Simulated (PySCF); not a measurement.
C4H5ClFSi (doublet state).
Geometry (GFN2-xTB, Å), atoms numbered from 1 in this order:
```xyz
12
C4H5ClFSi angstrom
F      1.790    2.173   -0.703
C      1.780    0.870   -0.513
C      2.387   -0.211   -0.156
C      0.897   -0.336   -0.520
Si    -0.417   -0.564    0.823
C     -2.141   -0.214    0.069
Cl    -3.375   -0.399    1.350
H      3.251   -0.738    0.158
H      0.673   -0.773   -1.494
H     -0.190    0.280    1.995
H     -2.417   -0.897   -0.731
H     -2.237    0.807   -0.303
```

The hyperfine couplings belong to this conformer and change with its torsions.

As a line formula: `FC1=C[C@H]1[SiH]CCl` [radical].

Method: PySCF, UKS B3LYP, pcH-1 on C Cl F H Si, non-relativistic, mean-field spin-orbit, GIAO. One conformer (not necessarily the lowest) at the GFN2-xTB geometry, without solvent, vibrations or thermal averaging. Couplings are sensitive to structure, and on GFN2-xTB geometries they can be far from those on DFT ones, by a factor of two or more for some ions and for spin on atoms past the first row. The SCF solution wasn't tested for stability.

(1) The isotropic 13C couplings are +43.6, +32.5, +14.8, +12.2 MHz. Assign them to C2; C3; C4; C6.

Answers

(1) 
```json
{"site": "C2", "a_iso (MHz)": "+43.6", "ρ(0) (bohr⁻³)": "+0.0388", "position": "2 bonds from Si5", "distance from Si5 (Å)": "2.94", "spin population": "+0.02", "largest |T| (MHz)": "8.3"}
{"site": "C3", "a_iso (MHz)": "+14.8", "ρ(0) (bohr⁻³)": "+0.0132", "position": "2 bonds from Si5", "distance from Si5 (Å)": "2.99", "spin population": "+0.04", "largest |T| (MHz)": "5.3"}
{"site": "C4", "a_iso (MHz)": "+32.5", "ρ(0) (bohr⁻³)": "+0.0289", "position": "1 bond from Si5", "distance from Si5 (Å)": "1.89", "spin population": "-0.01", "largest |T| (MHz)": "8.2"}
{"site": "C6", "a_iso (MHz)": "+12.2", "ρ(0) (bohr⁻³)": "+0.0108", "position": "1 bond from Si5", "distance from Si5 (Å)": "1.91", "spin population": "-0.01", "largest |T| (MHz)": "6.3"}
```

ρ(0) is the spin density at the nucleus and T the dipolar tensor; a_iso includes a spin–orbit part. The largest Mulliken spin population is on Si5 (+0.94). The angles at Si5 add up to 332.4°, so it is pyramidal.

Timing: the PySCF run behind this (12 atoms in its input) took 64 s of wall time on one thread of Arm Neoverse V1, with a peak memory of 0.91 GiB. The host was shared with other jobs.
